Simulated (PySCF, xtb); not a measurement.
Ga(H)2(F)(SH2) (FGaH₄S), SMILES S.[F][GaH2] (of its parts, which are bonded in the computed structure), neutral, multiplicity 1.

Harmonic wavenumbers (cm⁻¹) from GFN2-xTB in xtb 6.7.1 at its own minimum, in rising order: 110, 133, 181, 284, 400, 410, 424, 455, 510, 650, 1111, 1758, 1767, 2384, 2390.

What does PBE-D3(BJ)/def2-SVP run with PySCF give at its own minimum? (An estimate is asked for; the answer gives what the named calculation found.)

131, 164, 207, 316, 420, 472, 519, 612, 643, 718, 1152, 1926, 1944, 2480, 2627. Paired by order, the mean absolute difference is 91 cm⁻¹ and the zero-point energies are 18.5 and 20.5 kcal/mol.
